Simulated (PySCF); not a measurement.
**Rn: excitation energy**

Rn [Rn] (1S) → Rn [Xe] 4f14 5d10 6s1 6p6 6d1 (3D), as a difference of total energies. Calculation: PySCF 2.14, in aug-cc-pVQZ-DK3 (10s9p7d4f2g, 118 functions); scalar relativity by spin-free X2C-1e. The calculations carry no spin-orbit coupling.

| method | excitation energy (eV) |
| --- | --- |
| UHF | 26.820 |
| PBEsol | 24.397 |
| M06 | 24.208 |

The upper state lies above the first ionisation limit, where it may autoionise and the basis confines it.

The promoted electron is Rydberg-like, and one or two diffuse shells describe it only roughly, which tends to raise the upper state.

In the upper state the promoted electron has a positive orbital energy at PBEsol, so the basis confines it.
